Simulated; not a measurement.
Frontier orbitals of `C[Si](C)(N)Cl`.

```xyz
13

C    -1.0326   -0.6115   -1.2319
Si   -0.0276    0.3765   -0.0236
C     1.6602   -0.3163    0.3190
N    -0.8889    0.4914    1.4497
Cl    0.2832    2.2412   -0.9183
H    -1.1891   -1.6269   -0.8598
H    -0.5266   -0.6667   -2.1979
H    -2.0093   -0.1496   -1.3954
H     1.5833   -1.3236    0.7353
H     2.2014    0.3110    1.0315
H     2.2509   -0.3607   -0.5983
H    -0.4389    0.8963    2.2559
H    -1.8660    0.7389    1.4338
```

The species carries charge 0 and has multiplicity 1. The structure was optimised at the PBE0-D4/def2-TZVP level. It is one conformer, not always the lowest. Basis def2-TZVPP.

Orbital energies of one run (eV). Highest occupied ones, from the top: -6.09, -6.79, -7.20, -7.92, -8.31, -9.13, -9.55, -9.71, -10.09, -10.37, -12.03, -12.21, -16.81, -17.27. Empty: -0.06, 0.84, 1.13, 1.15, 1.68, 1.92.

Problem. Which functional gave them?
A. LC-ωPBE
B. CAM-B3LYP
C. BLYP
D. ωB97X-V

Solution. C. HOMO energies: BLYP -6.09, ωB97X-V -10.14, CAM-B3LYP -9.10, LC-ωPBE -10.53 eV.

LC-ωPBE has ω = 0.4 bohr⁻¹.

Wall times of runs on this molecule (13 atoms): LC-wPBE/def2-TZVPP single point, 3.6 s; PBE0-D4/def2-TZVPP single point, 4.5 s; wB97X-V/def2-TZVPP single point, 11 s; PBE0-D4/def2-TZVP relaxation, 30 s; PBE0-D4/def2-TZVP vibrational analysis, 4.1 min. They ran on 4 threads of Arm Neoverse V1. The hosts were shared, and the program was a development build.
